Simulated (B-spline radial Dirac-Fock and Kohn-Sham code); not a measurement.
# Elastic scattering of 2.97 keV electrons by the Lr atom

These are calculated numbers from a radial B-spline solver; the model is relativistic (Dirac) partial waves in the static field of the Dirac-Fock atom with Furness-McCarthy exchange, without polarisation or absorption potentials.

Input of the calculation (task.json; shells as n, l, electrons):

```json
{"items": [{
  "Z": 103,
  "q": 0,
  "cfg": [[1, 0, 2], [2, 0, 2], [2, 1, 6], [3, 0, 2], [3, 1, 6], [3, 2, 10], [4, 0, 2], [4, 1, 6], [4, 2, 10], [4, 3, 14], [5, 0, 2], [5, 1, 6], [5, 2, 10], [5, 3, 14], [6, 0, 2], [6, 1, 6], [7, 0, 2], [7, 1, 1]],
  "A": 266,
  "rrms": 5.9465,
  "do": "elastic",
  "energies": [[2970.0, 0]],
  "theta": [0, 10, 20, 30, 40, 50, 60, 70, 80, 90, 100, 110, 120, 130, 140, 150, 160, 170, 180]
}]}
```

Run with: `python xray2_run.py task.json out`

```csv
θ (°),dσ/dΩ (a₀²/sr),Sherman function
0,550,0.000
10,9.70,-0.001
20,1.39,0.017
30,0.492,-0.003
40,0.226,-0.080
50,0.140,-0.035
60,0.100,0.135
70,0.0630,0.236
80,0.0326,0.040
90,0.0272,-0.422
100,0.0491,-0.239
110,0.0715,-0.015
120,0.0612,0.155
130,0.0212,0.455
140,0.00472,-0.447
150,0.0743,-0.237
160,0.235,-0.107
170,0.407,-0.044
180,0.482,0.000
```

The total elastic cross section is 7.84 a₀², the first transport cross section 1.03 a₀² and the second, weighted with (3/2) sin²θ, 1.07 a₀². The mean deflection is ⟨1 − cos θ⟩ = 0.131, and 5.6 % of the collisions scatter beyond 90°.

On this grid of angles the cross section has minima near 90°, 140°.

Phase shifts modulo π (rad) for κ = −1 to −5: 1.287, -0.982, 0.298, -1.386, 0.390.
